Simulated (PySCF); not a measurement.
A side-by-side comparison of computed properties.

First species: C₅H₉NSi.
Numbering: `[N:1]#[C:2][CH2:3]/[CH:4]=[CH:5]/[CH2:6][SiH3:7]` (hydrogens: H8, H9 on C3; H10 on C4; H11 on C5; H12, H13 on C6; H14, H15, H16 on Si7)

Structure used (GFN2-xTB), in Å, numbered top down from 1:
```xyz
16
C5H9NSi angstrom
N      4.2078   -0.9277   -0.0390
C      3.3122   -0.2859   -0.3435
C      2.1636    0.5035   -0.7176
C      0.9015   -0.2688   -0.4442
C      0.0167    0.0648    0.4820
C     -1.2475   -0.6670    0.7452
Si    -2.7591    0.3380    0.1431
H      2.2457    0.7390   -1.7840
H      2.1798    1.4353   -0.1455
H      0.7584   -1.1549   -1.0484
H      0.1757    0.9511    1.0848
H     -1.3469   -0.8443    1.8173
H     -1.2280   -1.6387    0.2507
H     -3.9717   -0.4218    0.4437
H     -2.6328    0.5616   -1.2971
H     -2.7830    1.6247    0.8409
```

Second species: C5H3ClO2.
SMILES: `O=C(Cl)c1ccoc1`

Levels: B3LYP/def2-SVPD for dipole moment, HOMO energy, LUMO energy, HOMO–LUMO gap, static isotropic polarisability and electronic spatial extent ⟨r²⟩ about the centre of nuclear charge; TDDFT B3LYP/def2-SVPD for lowest singlet excitation; TDA B3LYP/def2-SVPD for lowest triplet excitation (Tamm–Dancoff); GFN2-xTB for rotational constant A and rotational constant C. Geometries: GFN2-xTB. All species are isolated and taken at one optimised geometry, non-relativistic unless stated. Electronic properties by PySCF.

Dipoles, sizes and rotational constants follow the conformer. The torsions of the flexible species, by atom-mapped SMILES:
- `[N:1]#[C:2][CH2:3]/[CH:4]=[CH:5]/[CH2:6][SiH3:7]`: C2–C3–C4–C5 113°, C4–C5–C6–Si7 -108°
- `[O:1]=[C:2]([Cl:3])[c:4]1[cH:5][cH:6][o:7][cH:8]1`: O1–C2–C4–C5 0°

Values for the first species:

* Dipole moment: 4.01 D
* HOMO energy: -7.31 eV
* LUMO energy: -0.61 eV
* HOMO–LUMO gap: 6.70 eV
* Lowest singlet excitation: 6.33 eV
* Lowest triplet excitation (Tamm–Dancoff): 4.30 eV
* Static isotropic polarisability: 93.8 au
* Electronic spatial extent ⟨r²⟩ about the centre of nuclear charge: 1644 bohr²
* Rotational constant A: 9.300 GHz
* Rotational constant C: 0.662 GHz

Q: Estimate the same properties for the second species, and the change in each.

A: 
| property | first | second | second less first |
| --- | --- | --- | --- |
| dipole moment | 4.01 D | 3.41 D | -0.60 D |
| HOMO energy | -7.31 eV | -7.45 eV | -0.14 eV |
| LUMO energy | -0.61 eV | -2.20 eV | -1.59 eV |
| HOMO–LUMO gap | 6.70 eV | 5.25 eV | -1.45 eV |
| lowest singlet excitation | 6.33 eV | 4.69 eV | -1.64 eV |
| lowest triplet excitation (Tamm–Dancoff) | 4.30 eV | 3.50 eV | -0.80 eV |
| static isotropic polarisability | 93.8 au | 77.3 au | -16.5 au |
| electronic spatial extent ⟨r²⟩ about the centre of nuclear charge | 1644 bohr² | 1126 bohr² | -518 bohr² |
| rotational constant A | 9.300 GHz | 3.965 GHz | -5.335 GHz |
| rotational constant C | 0.662 GHz | 0.927 GHz | +0.265 GHz |

On the first: The 8 singlets span 6.33 to 7.44 eV, and their oscillator strengths add up to 0.59. The dipole equals about 13.4 × 10⁻³⁰ C·m (1 D = 3.33564 × 10⁻³⁰ C·m).

On the second: The dipole matches unit charges of opposite sign 0.71 Å apart (1 e·Å = 4.8032 D). S1 lies 0.56 eV below the HOMO–LUMO gap; its leading configuration is HOMO−1→LUMO, weight 0.96.

Timing: of two timed runs behind this (TDDFT B3LYP/def2-SVPD; inputs of 11 to 16 atoms), the shorter needed 19 s of wall time and the longer 52 s, on one thread of AMD EPYC 9B45 (where recorded). Some hosts were shared with other jobs.
